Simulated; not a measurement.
Spin states of [SbI3]+, started from a rough parent molecule geometry. Each multiplicity (2, 4) was relaxed separately from this start (or a copy with other small noise):

```xyz
4

Sb     0.0199     0.0015     1.0065
I     -1.8713    -1.4997    -0.3375
I     -0.3590     2.3598    -0.3303
I      2.2104    -0.8616    -0.3387
```

Charge 1. Energies are electronic, without zero-point terms. Only these multiplicities were tried. The multiplicity alone is fixed; the spatial state is the one that the search reached.

Q: Give the order of the spin states from PBE0/def2-TZVP with def2 ECPs (unrestricted).

A: Doublet < quartet. The doublet lies lowest; the quartet follows 49.6 kcal/mol above it.

```csv
state,ΔE (kcal/mol),<S²>,point group,bonding,Hessian
doublet,0.0,0.76,C3v,"same bonds, pyramidal, angles summing to 327°",minimum
quartet,49.6,3.76,Cs,"same bonds, trigonal planar",very flat minimum (lowest mode 12 cm⁻¹; its symmetry is not resolved)
```

- doublet: distances Sb1–I2 2.650 Å, Sb1–I3 2.650 Å, Sb1–I4 2.650 Å; angles at Sb1 109, 109, 109°.
- quartet: distances Sb1–I2 3.219 Å, Sb1–I3 2.659 Å, Sb1–I4 2.660 Å; angles at Sb1 115, 122, 123°.

Spin–orbit coupling is left out, which matters for heavy atoms.
